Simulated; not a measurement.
Consider the ligand exchange at the Si–C bond: `CC[SiH](N)[SiH3]` + `BO` → `BO[SiH](N)[SiH3]` + `CC`.

Calculated with an electronic-structure code (gas phase, PBE0-D4/def2-TZVP geometries, no zero-point term in ΔE). CBS: MP2 limit from def2 TZ/QZ plus the TZ coupled-cluster correction, frozen cores. This one scheme is used for every species. DFT in def2-TZVPP. One conformer a species, not always the lowest.

`CC[SiH](N)[SiH3]`:

Cartesian coordinates in Å:
```
C 0.783 -2.213 0.318
C 1.004 -0.704 0.391
Si -0.568 0.293 0.163
N -1.279 -0.114 -1.361
Si -0.154 2.599 0.143
H 1.710 -2.765 0.493
H 0.412 -2.514 -0.666
H 0.056 -2.548 1.063
H 1.433 -0.431 1.362
H 1.729 -0.388 -0.367
H -1.446 -0.005 1.344
H -1.980 0.494 -1.752
H -1.510 -1.077 -1.555
H 0.925 2.949 -0.824
H -1.378 3.356 -0.246
H 0.264 3.068 1.494
```

`BO`:

Cartesian coordinates in Å:
```
B -0.334 -0.240 0.088
O 0.359 0.908 -0.050
H -1.470 -0.144 0.452
H 0.182 -1.299 -0.147
H 1.264 0.776 -0.343
```

`BO[SiH](N)[SiH3]`:

Z-matrix (Å, degrees):
```
Si
O 1 1.673
Si 1 2.346 2 110.3
N 1 1.703 2 113.5 3 121.6
H 1 1.483 2 104.3 3 -122.4
B 2 1.343 1 131.4 3 -12.2
H 3 1.487 1 112.1 2 -48.0
H 3 1.490 1 110.6 2 73.6
H 3 1.488 1 108.5 2 -167.9
H 4 1.006 1 121.9 2 -78.0
H 4 1.007 1 121.7 2 75.8
H 6 1.199 2 118.6 1 -178.6
H 6 1.207 2 120.2 1 1.3
```

`CC`:

Z-matrix (Å, degrees):
```
C
C 1 1.519
H 1 1.093 2 111.4
H 1 1.093 2 111.4 3 120.0
H 1 1.093 2 111.4 3 -120.0
H 2 1.093 1 111.4 3 180.0
H 2 1.093 1 111.4 3 -60.0
H 2 1.093 1 111.4 3 60.0
```

Question: Is it downhill or uphill in electronic energy at CCSD(T)/CBS, and by how much? (Best estimate.)

Answer: Computed: Downhill: ΔE = -1.13 eV.

Question: What do these levels give: PBE0-D4, r2SCAN, MP2/def2-TZVPP, CCSD(T)/def2-TZVPP, HF/CBS(def2), MP2/CBS(def2)? (An estimate is asked.)

Answer: the program gave: PBE0-D4 -1.05, r2SCAN -1.14, MP2/def2-TZVPP -1.12, CCSD(T)/def2-TZVPP -1.12, HF/CBS(def2) -1.35, MP2/CBS(def2) -1.13 eV.

Largest T1 diagnostic among the species: 0.014.

From PBE to PBE0 (25 % exact exchange), in def2-TZVPP and without D4, ΔE moves by −0.04 eV. In def2-TZVPP, CCSD(T) changes the Hartree–Fock value by +0.21 eV (the triples alone add +0.03 eV) and MP2 changes it by +0.21 eV.

Wall times of runs on species here (5 to 16 atoms): PBE0-D4/def2-TZVPP single point (4 runs), 0.65 to 8 s each on 2 to 4 threads, plus one NVIDIA H100 GPU for one of the runs; CCSD(T)/def2-TZVPP single point (4 runs), 2.5 s to 4.7 min each on 2 to 4 threads, plus one NVIDIA H100 GPU for one of the runs; PBE0-D4/def2-TZVP relaxation (4 runs), 2.7 to 37 s each on 2 to 4 threads, plus one NVIDIA H100 GPU for one of the runs; PBE0-D4/def2-TZVP vibrational analysis (3 runs), 13 to 86 s each on 2 threads, plus one NVIDIA H100 GPU for one of the runs. They ran on AMD EPYC 7R13 or Arm Neoverse V1 (where recorded). Some hosts and some GPUs were shared, and the program was a development build.
